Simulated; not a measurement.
Task: Numerical settings for neutral seaborgium, [Rn] 5f14 6d4 7s2. Calculated with a radial shooting solver on a logarithmic mesh with Libxc functionals: scalar-relativistic Kohn-Sham, r2SCAN, spin-polarised, spherical densities, finite nucleus; open shells are filled with parallel spins first (spin-orbit coupling, left out, can overturn this in heavy ions); meta-GGA in the generalised Kohn-Sham scheme; Fermi nuclear charge, rms radius 5.97 fm (estimated from 0.836 A^(1/3) + 0.57 fm). The defaults (mesh step 0.008 in ln r, mesh end at 40 bohr or more with all orbitals vanishing there, Anderson mixing 0.5 over 9 steps, residual threshold near 1e-9 with the energy settled to 1e-9 hartree or 1e-11 of itself, here a cap of 63 iterations) give E = -40459.538 hartree and 6d at -4.674 eV in 12 iterations. Run on one thread of a shared host, so times are rough (Arm Neoverse V2): 0.33 s of CPU time, 0.33 s wall, 12 iterations on 2440 mesh points. One setting is changed at a time: mesh step in ln r 0.003; mesh step in ln r 0.05; mesh step in ln r 0.03; mesh end (bohr) 12; mesh end (bohr) 8; residual threshold 1e-05; residual threshold 1e-16; mixing 0.05; linear mixing, mixing 0.2; linear mixing, mixing 0.8; mixing history 20; iteration cap 5. Which runs fail to converge, and which converge to a wrong energy?

Result: Not converged within the cap: residual threshold 1e-16; linear mixing, mixing 0.8; iteration cap 5. Settings that end as converged yet miss the energy by more than 1 mhartree: mesh step in ln r 0.05 (+0.0104 hartree); mesh end (bohr) 8 (+0.00351 hartree).
